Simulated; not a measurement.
`C[SiH2][AlH][CH2]O` + `CC(O)(F)F` → `[CH3][AlH][SiH2]C` + `OCC(O)(F)F`  (formal exchange of groups at the Al–C bond)

Gas-phase electronic energies from the program, PBE0-D4/def2-TZVP geometries. CCSD(T)/CBS is the MP2 limit (def2-TZVPP, def2-QZVPP) plus CCSD(T) − MP2 in def2-TZVPP, frozen cores. Functionals use def2-TZVPP. One conformer a species, not always the lowest.

```tsv
level	ΔE (kJ/mol)
B2PLYP	-19.0
HF/def2-TZVPP	-21.8
```

Problem. What does CCSD(T)/CBS give? (Estimate.)

Solution. The calculation gave: -19.2 kJ/mol. The listed levels differ from it by 0.2, -2.6 kJ/mol.

Largest T1 diagnostic among the species: 0.011.

CCSD(T)/CBS has its own doubt, a few kJ/mol and more with outer-core shells, so smaller differences from it don't rank the levels.

Wall times of runs on species here: CCSD(T)/def2-TZVPP single point (4 runs), 58 s to 15 min each. They ran on 2 to 4 threads of AMD EPYC 9R45 or Arm Neoverse V1. Shared hosts; development build.
